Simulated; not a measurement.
## Molecular dynamics of CH$_{5}$BClN

The input (input.yaml):

```yaml
crystal:
  periodic: [false, false, false]
  atoms:
    - { symbol: B, position_ang: [0.107291, 0.183288, 0.015006] }
    - { symbol: C, position_ang: [0.028195, -0.0844, 1.563192] }
    - { symbol: H, position_ang: [-0.792876, -0.786934, 1.787748] }
    - { symbol: H, position_ang: [0.958525, -0.499768, 1.984307] }
    - { symbol: H, position_ang: [-0.20996, 0.846849, 2.105077] }
    - { symbol: "N", position_ang: [1.225322, -0.109569, -0.765526] }
    - { symbol: H, position_ang: [2.067238, -0.516942, -0.376088] }
    - { symbol: H, position_ang: [1.264782, 0.062637, -1.763267] }
    - { symbol: Cl, position_ang: [-1.314418, 0.904838, -0.823948] }
basis:
  gaussian: { orbitals: def2-SVP }
hamiltonian:
  xc: b3lyp
md:
  timestep: 0.5
  n_steps: 100
  ensemble: nve_milne
  temperature: 700.0
  initial_velocities: maxwell_boltzmann
  seed: 881793
```

Run as:

```bash
$ dft run input.yaml --threads 2 --pin off --max-ram 3072MiB --backend cpu --events-out ev --progress --plain --runs-dir out
```

It starts from a relaxed structure.

Output, in part (one step line in 2, the closing report, with atoms numbered from 0):

```
md step     0: t =     0.00 fs  T =   700.0 K  F+E_penalty+E_count = -15804.65816197 eV  E_kin = 0.633374 eV  conserved = -15804.02478797 eV  (25 SCF iters)
md step     2: t =     1.00 fs  T =   659.0 K  F+E_penalty+E_count = -15804.62105587 eV  E_kin = 0.596292 eV  conserved = -15804.02476381 eV  (29 SCF iters)
md step     4: t =     2.00 fs  T =   560.5 K  F+E_penalty+E_count = -15804.53195681 eV  E_kin = 0.507176 eV  conserved = -15804.02478131 eV  (29 SCF iters)
md step     6: t =     3.00 fs  T =   454.8 K  F+E_penalty+E_count = -15804.43631772 eV  E_kin = 0.411525 eV  conserved = -15804.02479263 eV  (29 SCF iters)
md step     8: t =     4.00 fs  T =   375.0 K  F+E_penalty+E_count = -15804.36412619 eV  E_kin = 0.339333 eV  conserved = -15804.02479305 eV  (29 SCF iters)
md step    10: t =     5.00 fs  T =   327.1 K  F+E_penalty+E_count = -15804.32072781 eV  E_kin = 0.295927 eV  conserved = -15804.02480077 eV  (29 SCF iters)
md step    12: t =     6.00 fs  T =   306.1 K  F+E_penalty+E_count = -15804.30173253 eV  E_kin = 0.276971 eV  conserved = -15804.02476120 eV  (30 SCF iters)
md step    14: t =     7.00 fs  T =   313.1 K  F+E_penalty+E_count = -15804.30812556 eV  E_kin = 0.283325 eV  conserved = -15804.02480099 eV  (30 SCF iters)
md step    16: t =     8.00 fs  T =   351.6 K  F+E_penalty+E_count = -15804.34296873 eV  E_kin = 0.318178 eV  conserved = -15804.02479024 eV  (30 SCF iters)
md step    18: t =     9.00 fs  T =   402.9 K  F+E_penalty+E_count = -15804.38933079 eV  E_kin = 0.364531 eV  conserved = -15804.02479976 eV  (29 SCF iters)
md step    20: t =    10.00 fs  T =   426.4 K  F+E_penalty+E_count = -15804.41059540 eV  E_kin = 0.385810 eV  conserved = -15804.02478547 eV  (30 SCF iters)
md step    22: t =    11.00 fs  T =   400.1 K  F+E_penalty+E_count = -15804.38684478 eV  E_kin = 0.362063 eV  conserved = -15804.02478154 eV  (29 SCF iters)
md step    24: t =    12.00 fs  T =   340.6 K  F+E_penalty+E_count = -15804.33299438 eV  E_kin = 0.308211 eV  conserved = -15804.02478315 eV  (30 SCF iters)
md step    26: t =    13.00 fs  T =   277.8 K  F+E_penalty+E_count = -15804.27619072 eV  E_kin = 0.251396 eV  conserved = -15804.02479475 eV  (31 SCF iters)
md step    28: t =    14.00 fs  T =   230.0 K  F+E_penalty+E_count = -15804.23291547 eV  E_kin = 0.208107 eV  conserved = -15804.02480862 eV  (30 SCF iters)
md step    30: t =    15.00 fs  T =   203.7 K  F+E_penalty+E_count = -15804.20904818 eV  E_kin = 0.184289 eV  conserved = -15804.02475924 eV  (30 SCF iters)
md step    32: t =    16.00 fs  T =   204.9 K  F+E_penalty+E_count = -15804.21019120 eV  E_kin = 0.185393 eV  conserved = -15804.02479858 eV  (30 SCF iters)
md step    34: t =    17.00 fs  T =   239.5 K  F+E_penalty+E_count = -15804.24146422 eV  E_kin = 0.216671 eV  conserved = -15804.02479344 eV  (30 SCF iters)
md step    36: t =    18.00 fs  T =   296.7 K  F+E_penalty+E_count = -15804.29326178 eV  E_kin = 0.268465 eV  conserved = -15804.02479701 eV  (29 SCF iters)
md step    38: t =    19.00 fs  T =   354.0 K  F+E_penalty+E_count = -15804.34508914 eV  E_kin = 0.320303 eV  conserved = -15804.02478565 eV  (29 SCF iters)
md step    40: t =    20.00 fs  T =   399.5 K  F+E_penalty+E_count = -15804.38621208 eV  E_kin = 0.361444 eV  conserved = -15804.02476816 eV  (29 SCF iters)
md step    42: t =    21.00 fs  T =   425.3 K  F+E_penalty+E_count = -15804.40963904 eV  E_kin = 0.384832 eV  conserved = -15804.02480727 eV  (29 SCF iters)
md step    44: t =    22.00 fs  T =   415.6 K  F+E_penalty+E_count = -15804.40084351 eV  E_kin = 0.376066 eV  conserved = -15804.02477792 eV  (29 SCF iters)
md step    46: t =    23.00 fs  T =   364.1 K  F+E_penalty+E_count = -15804.35419776 eV  E_kin = 0.329417 eV  conserved = -15804.02478031 eV  (29 SCF iters)
md step    48: t =    24.00 fs  T =   289.2 K  F+E_penalty+E_count = -15804.28647930 eV  E_kin = 0.261681 eV  conserved = -15804.02479802 eV  (29 SCF iters)
md step    50: t =    25.00 fs  T =   224.5 K  F+E_penalty+E_count = -15804.22789386 eV  E_kin = 0.203107 eV  conserved = -15804.02478733 eV  (30 SCF iters)
md step    52: t =    26.00 fs  T =   198.5 K  F+E_penalty+E_count = -15804.20437260 eV  E_kin = 0.179587 eV  conserved = -15804.02478559 eV  (24 SCF iters)
md step    54: t =    27.00 fs  T =   215.2 K  F+E_penalty+E_count = -15804.21954552 eV  E_kin = 0.194751 eV  conserved = -15804.02479480 eV  (26 SCF iters)
md step    56: t =    28.00 fs  T =   252.1 K  F+E_penalty+E_count = -15804.25292402 eV  E_kin = 0.228129 eV  conserved = -15804.02479483 eV  (30 SCF iters)
md step    58: t =    29.00 fs  T =   287.1 K  F+E_penalty+E_count = -15804.28462015 eV  E_kin = 0.259818 eV  conserved = -15804.02480213 eV  (30 SCF iters)
md step    60: t =    30.00 fs  T =   314.7 K  F+E_penalty+E_count = -15804.30950623 eV  E_kin = 0.284734 eV  conserved = -15804.02477264 eV  (29 SCF iters)
md step    62: t =    31.00 fs  T =   332.2 K  F+E_penalty+E_count = -15804.32540415 eV  E_kin = 0.300615 eV  conserved = -15804.02478867 eV  (30 SCF iters)
md step    64: t =    32.00 fs  T =   332.8 K  F+E_penalty+E_count = -15804.32596802 eV  E_kin = 0.301151 eV  conserved = -15804.02481748 eV  (29 SCF iters)
md step    66: t =    33.00 fs  T =   311.3 K  F+E_penalty+E_count = -15804.30644676 eV  E_kin = 0.281673 eV  conserved = -15804.02477369 eV  (29 SCF iters)
md step    68: t =    34.00 fs  T =   274.3 K  F+E_penalty+E_count = -15804.27299665 eV  E_kin = 0.248203 eV  conserved = -15804.02479326 eV  (29 SCF iters)
md step    70: t =    35.00 fs  T =   242.7 K  F+E_penalty+E_count = -15804.24441105 eV  E_kin = 0.219626 eV  conserved = -15804.02478499 eV  (30 SCF iters)
md step    72: t =    36.00 fs  T =   234.2 K  F+E_penalty+E_count = -15804.23670576 eV  E_kin = 0.211903 eV  conserved = -15804.02480291 eV  (25 SCF iters)
md step    74: t =    37.00 fs  T =   248.2 K  F+E_penalty+E_count = -15804.24942554 eV  E_kin = 0.224620 eV  conserved = -15804.02480530 eV  (31 SCF iters)
md step    76: t =    38.00 fs  T =   281.9 K  F+E_penalty+E_count = -15804.27987018 eV  E_kin = 0.255082 eV  conserved = -15804.02478798 eV  (30 SCF iters)
md step    78: t =    39.00 fs  T =   334.5 K  F+E_penalty+E_count = -15804.32742176 eV  E_kin = 0.302618 eV  conserved = -15804.02480346 eV  (29 SCF iters)
md step    80: t =    40.00 fs  T =   386.1 K  F+E_penalty+E_count = -15804.37412662 eV  E_kin = 0.349355 eV  conserved = -15804.02477173 eV  (29 SCF iters)
md step    82: t =    41.00 fs  T =   415.3 K  F+E_penalty+E_count = -15804.40054664 eV  E_kin = 0.375737 eV  conserved = -15804.02480946 eV  (30 SCF iters)
md step    84: t =    42.00 fs  T =   423.6 K  F+E_penalty+E_count = -15804.40810303 eV  E_kin = 0.383303 eV  conserved = -15804.02480005 eV  (30 SCF iters)
md step    86: t =    43.00 fs  T =   418.0 K  F+E_penalty+E_count = -15804.40298883 eV  E_kin = 0.378213 eV  conserved = -15804.02477547 eV  (29 SCF iters)
md step    88: t =    44.00 fs  T =   394.1 K  F+E_penalty+E_count = -15804.38139546 eV  E_kin = 0.356620 eV  conserved = -15804.02477511 eV  (30 SCF iters)
md step    90: t =    45.00 fs  T =   347.9 K  F+E_penalty+E_count = -15804.33955284 eV  E_kin = 0.314747 eV  conserved = -15804.02480589 eV  (29 SCF iters)
md step    92: t =    46.00 fs  T =   291.5 K  F+E_penalty+E_count = -15804.28853488 eV  E_kin = 0.263732 eV  conserved = -15804.02480271 eV  (29 SCF iters)
md step    94: t =    47.00 fs  T =   259.2 K  F+E_penalty+E_count = -15804.25932868 eV  E_kin = 0.234545 eV  conserved = -15804.02478360 eV  (24 SCF iters)
md step    96: t =    48.00 fs  T =   284.6 K  F+E_penalty+E_count = -15804.28233532 eV  E_kin = 0.257535 eV  conserved = -15804.02480015 eV  (24 SCF iters)
md step    98: t =    49.00 fs  T =   357.1 K  F+E_penalty+E_count = -15804.34790384 eV  E_kin = 0.323121 eV  conserved = -15804.02478270 eV  (29 SCF iters)
md step   100: t =    50.00 fs  T =   429.7 K  F+E_penalty+E_count = -15804.41358890 eV  E_kin = 0.388779 eV  conserved = -15804.02481039 eV  (28 SCF iters)
Total energy: -15804.41381005 eV, -580.8014949028 hartree
Atom 0 at     0.150341     0.126388     0.005907 Å, force    -1.561460     1.452035     0.457163 eV/Å
Atom 1 at    -0.012800    -0.050725     1.555871 Å, force     0.153483    -0.979738    -0.366851 eV/Å
Atom 2 at    -0.846637    -0.784670     1.687184 Å, force     0.393114     0.268463     0.222824 eV/Å
Atom 3 at     0.925563    -0.489941     1.918702 Å, force    -0.011296    -0.161808     0.511802 eV/Å
Atom 4 at    -0.255268     0.844013     2.146948 Å, force    -0.021456     0.107580    -0.252712 eV/Å
Atom 5 at     1.254279    -0.131354    -0.768123 Å, force     1.744174     0.048379    -1.418843 eV/Å
Atom 6 at     2.230891    -0.328936    -0.514320 Å, force    -0.808467    -0.173358     0.671311 eV/Å
Atom 7 at     1.302464     0.138162    -1.753061 Å, force    -0.580503    -0.069903     0.170863 eV/Å
Atom 8 at    -1.327068     0.911631    -0.810492 Å, force     0.692410    -0.491652     0.004444 eV/Å
Dipole moment:     0.618185    -0.166363    -0.023178 e Å
```

The run went to its last step. The conserved energy stayed within 0.0087 meV per atom of its start (net change -0.0024 meV per atom), so the integration is sound. A run of 0.05 ps of so small a system gives no equilibrium averages.

The same pairs are bonded in the first frame and the last. Pairs count as bonded within 1.25 times the sum of covalent radii (0.12 Å more for H–H).

Last frame:

```xyz
9
Properties=species:S:1:pos:R:3
B 0.150 0.126 0.006
C -0.013 -0.051 1.556
H -0.847 -0.785 1.687
H 0.926 -0.490 1.919
H -0.255 0.844 2.147
N 1.254 -0.131 -0.768
H 2.231 -0.329 -0.514
H 1.302 0.138 -1.753
Cl -1.327 0.912 -0.810
```

Time of the run: 2.8 min on 2 threads of Arm Neoverse V1 (shared host), peak memory 0.16 GiB.
